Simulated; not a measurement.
Reactions of CH3BOTe, SMILES `O=CB[TeH]`.

Gas-phase electronic energies from the program, PBE0-D4/def2-TZVP geometries. CCSD(T)/CBS adds triple-zeta CCSD(T) − MP2 to the extrapolated MP2 energy (def2 sets, frozen cores). This one scheme is used for every species, atoms too. No spin–orbit coupling; open shells (•) take unrestricted orbitals. Spin–orbit coupling would lower the free atoms: a little for B, C, O; strongly for Te. def2 core potentials past Kr. Bonds to In, Te are less sure, by a few kJ/mol each and by 10 to 20 or more in all where they break to atoms, as the def2 sets lack core-valence functions. Each species was taken in one conformer, which may not be the lowest.

Order these by ΔE at CCSD(T)/CBS, lowest first. (An estimate is asked.)
A. `O=CB[TeH]` + PH₃ → `P[TeH]` + `BC=O`
B. `O=CB[TeH]` + `C1[O][AlH][SiH2]1` → `[TeH]C1[O][AlH][SiH2]1` + `BC=O`
C. `O=CB[TeH]` → B• + C• + 3 H• + O• + Te•
D. `O=CB[TeH]` + silanol → `O=CBO[SiH3]` + H₂Te
E. `O=CB[TeH]` + H–F → `O=CF` + `B[TeH]`
F. `O=CB[TeH]` + H₂ → `BC=O` + H₂Te
G. `O=CB[TeH]` + `[InH3]` → `[InH2][BH][TeH]` + `C=O`
H. `O=CB[TeH]` + H–F → `O=CBF` + H₂Te

D (-63.3 kJ/mol), H (-50.6 kJ/mol), G (-15.9 kJ/mol), E (-5.2 kJ/mol), A (+53.6 kJ/mol), F (+67.8 kJ/mol), B (+104.2 kJ/mol), C (+2478.9 kJ/mol).

Largest T1 diagnostic: 0.021, for `BC=O`.

Wall times of runs on species here (2 to 10 atoms): PBE0-D4/def2-TZVP relaxation (17 runs), 0.15 s to 5.3 min each; PBE0-D4/def2-TZVP vibrational analysis (16 runs), 0.15 s to 3 min each. They ran on 2 to 4 threads of various Arm Neoverse and Intel Xeon processors (where recorded). Some hosts were shared, so the times are rough. The program was a development build.
